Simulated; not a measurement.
C$_{3}$H$_{9}$O$_{2}$Si, charge -1, singlet, geometry from GFN2-xTB (a state made from the parent by changing its charge) (a gas-phase anion, which may not be bound at this level); the program with WB97M-V/STO-3G.

The program was given this input:
Input:
```yaml
crystal:
  periodic: [false, false, false]
  atoms:
    - {symbol: C, position_ang: [2.25448555, 0.05120584, -0.17381377]}
    - {symbol: O, position_ang: [1.07759142, -0.59164621, -0.46347179]}
    - {symbol: Si, position_ang: [-0.35498896, 0.03193566, 0.22413356]}
    - {symbol: C, position_ang: [-0.94097293, 1.34483251, -1.06799139]}
    - {symbol: C, position_ang: [-1.51329180, -1.45706117, -0.10439502]}
    - {symbol: O, position_ang: [-0.21804898, 0.54407629, 1.67102667]}
    - {symbol: H, position_ang: [2.28590263, 0.36571020, 0.87544644]}
    - {symbol: H, position_ang: [3.09944404, -0.62348737, -0.37033015]}
    - {symbol: H, position_ang: [2.38479441, 0.95363432, -0.79310480]}
    - {symbol: H, position_ang: [-1.95318039, 1.67516891, -0.84418045]}
    - {symbol: H, position_ang: [-0.93425768, 0.97435378, -2.09129606]}
    - {symbol: H, position_ang: [-0.30174571, 2.22585811, -1.03406564]}
    - {symbol: H, position_ang: [-1.30463526, -2.26700491, 0.58903886]}
    - {symbol: H, position_ang: [-2.54351852, -1.14882038, 0.05949363]}
    - {symbol: H, position_ang: [-1.44062231, -1.85581587, -1.11210942]}
basis:
  gaussian:
    orbitals: STO-3G
hamiltonian:
  xc: {name: wB97M-V}
total_charge: -1
```

### Question
What does the program print? Leave out banner, timings and long lists.

### Answer

```
Functional definition: wB97M-V
581 factors; integrals over basis functions are off by at most 3.0e-5 eV
236 factors; integrals over basis functions are off by at most 1.9e-6 eV
mean field evaluation 1: about -15033.6170 eV, gradient 3.8e1 eV
mean field evaluation 2: about -15029.4479 eV, gradient 6.4e1 eV
mean field evaluation 4: about -15039.4125 eV, gradient 1.7e0 eV
mean field evaluation 8: about -15039.3612 eV, gradient 9.3e-2 eV
mean field -15039.36122455 eV, -552.6863309571 hartree, gradient 5.9e-5 eV, S^2 0.000000; 0 other end points of the search recorded, 0 dependent functions left out
reference -15039.36125738 eV, -552.6863321634 hartree; 29, 29 occupied and 14, 14 virtual orbitals, 581 factors
Total energy: -15039.36125738 eV, -552.6863321634 hartree
```
